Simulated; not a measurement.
Trend from Ti4+ to Rf4+: ionisation energy by Delta-SCF between NIST ground configurations, and size. All-electron calculation, scalar-relativistic Kohn-Sham, PBE, spin-polarised, spherical densities, point nucleus; open shells are filled with parallel spins first (spin-orbit coupling, left out, can overturn this in heavy ions). Program: a radial shooting solver on a logarithmic mesh with Libxc functionals.

\begin{tabular}{lrrrrrr}
species & configuration & configuration of the ion & IE (eV) & NIST (eV) & kind & r at 0.001 e/bohr^3 (bohr) \\ \hline
Ti4+ & [Ar] & [Ne] 3s2 3p5 & 99.339 & 99.30 & exp. & 2.52 \\
Zr4+ & [Kr] & [Ar] 3d10 4s2 4p5 & 80.633 & 80.35 & semi-emp. & 2.89 \\
Hf4+ & [Xe] 4f14 & [Xe] 4f13 & 69.491 & 68.37 & semi-emp. & 2.88 \\
Rf4+ & [Rn] 5f14 & [Rn] 5f13 & 65.606 & 64 & theory & 3.05 \\
\end{tabular}

Reference values: NIST Atomic Spectra Database (exp. = measured, semi-emp. = semi-empirical, theory = theoretical value adopted there). Open shells are spherical and high-spin; term and fine-structure splittings are not resolved. Spin-orbit splitting is averaged out at the scalar-relativistic level.

Cost: 8 timed runs behind this took 0.15 to 0.52 s of wall time each (median 0.29 s), on one thread (processor not recorded).
